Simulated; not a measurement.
Conformers of C$_{2}$H$_{9}$ClN$_{2}$Si, SMILES `CC[Si](N)(N)Cl`, each relaxed with PBE0-D4/def2-TZVP. CBS adds the triple-zeta coupled-cluster correction to the MP2 limit.

Not all of them had a frequency check.

Conformer A:

```xyz
15

C     0.900   -0.188   -1.668
C     0.176    0.886   -0.858
Si   -0.510    0.269    0.761
N    -1.578   -1.058    0.731
N     0.801   -0.186    1.748
Cl   -1.683    1.824    1.500
H     1.279    0.209   -2.613
H     1.749   -0.601   -1.117
H     0.233   -1.019   -1.907
H    -0.659    1.301   -1.431
H     0.842    1.732   -0.652
H    -1.260   -1.985    0.506
H    -2.567   -0.937    0.599
H     1.650    0.356    1.753
H     0.627   -0.603    2.649
```

Conformer B:

```xyz
15

C     1.546    1.376   -0.103
C     0.707    0.332   -0.834
Si   -0.769   -0.278    0.127
N    -1.545   -1.464   -0.817
N    -0.502   -0.956    1.666
Cl   -1.918    1.409    0.550
H     2.413    1.679   -0.694
H     1.916    0.988    0.850
H     0.961    2.272    0.113
H     1.316   -0.547   -1.075
H     0.355    0.732   -1.792
H    -2.355   -1.940   -0.452
H    -1.596   -1.366   -1.818
H    -0.039   -1.841    1.781
H    -0.492   -0.394    2.498
```

Problem. Which is lowest in electronic energy at CCSD(T)/CBS (frozen core, def2 sets), and by how much? (An estimate is asked.)

Solution. The program gave: B; A lies 1.1 kJ/mol higher. Gaps under about 2 kJ/mol don't settle the order.

Problem. Give the energies relative to B (kJ/mol) with PBE0-D4/def2-TZVPP, ωB97X-V/def2-TZVPP, B2PLYP/def2-TZVPP, HF/def2-TZVPP, MP2/def2-TZVPP, CCSD(T)/def2-TZVPP, HF/def2-QZVPP. (Estimate.)

Solution. The calculation gave: 
```tsv
level	A
PBE0-D4/def2-TZVPP	0.8
ωB97X-V/def2-TZVPP	0.9
B2PLYP/def2-TZVPP	0.6
HF/def2-TZVPP	0.1
MP2/def2-TZVPP	1.0
CCSD(T)/def2-TZVPP	0.7
HF/def2-QZVPP	0.2
```

Wall times of runs on species here (15 atoms): PBE0-D4/def2-TZVPP single point (2 runs), 1.9 to 4.3 s each; wB97X-V/def2-TZVPP single point (2 runs), 2.8 to 5 s each; MP2/def2-QZVPP single point (2 runs), 6 to 9 s each; CCSD(T)/def2-TZVPP single point (2 runs), 10 to 12 s each; PBE0-D4/def2-TZVP relaxation (2 runs), 17 to 26 s each. They ran on one NVIDIA H100 GPU, with 2 threads of AMD EPYC 7R13. The hosts and some GPUs were shared, and the program was a development build.
